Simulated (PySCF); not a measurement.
C2H5O2 (SMILES CC(=O)[OH2+]), charge +1, singlet, at a generated, unrelaxed geometry: acetic acid with a proton added to its hydroxyl oxygen, the C–O bond left about as in the neutral acid.

The PySCF input:
```python
from pyscf import gto, scf, tdscf

mol = gto.Mole()
mol.atom = '''
    C    -0.079431    0.610480   -0.069171
    O     0.086953    1.816004   -0.069171
    O    -1.315880    0.040884   -0.069171
    H    -1.947077    0.789502   -0.069171
    C     0.994345   -0.436828   -0.069171
    H     1.968758    0.047785   -0.069171
    H     0.889230   -1.072433    0.812576
    H     0.889230   -1.072433   -0.950918
    H    -1.486130   -0.722963    0.553366
'''
mol.basis = '6-31g*'
mol.charge = 1
mol.spin = 0
mol.verbose = 4
mol.build()

mf = scf.RHF(mol)
mf.kernel()
td = mf.TDHF()
td.nstates = 5
td.kernel()
td.analyze()
```

Q: What is the computed number of basis functions (HF/6-31G*, TDHF run with PySCF)?

A: 66

Q: What HOMO-LUMO gap does HF/6-31G*, TDHF give?

A: 16.41 eV

Q: Estimate the lowest singlet excitation energy that HF/6-31G*, TDHF returns for this input.

A: 5.88 eV

Q: What is the computed excitation energies found (HF/6-31G*, TDHF)?

A: 5.88, 9.28, 10.06, 11.16, 11.44 eV

Q: Estimate the nuclear repulsion energy that HF/6-31G*, TDHF returns for this input.

A: 129.9723 Eh

Q: What is the computed HOMO energy (HF/6-31G*, TDHF)?

A: -19.08 eV
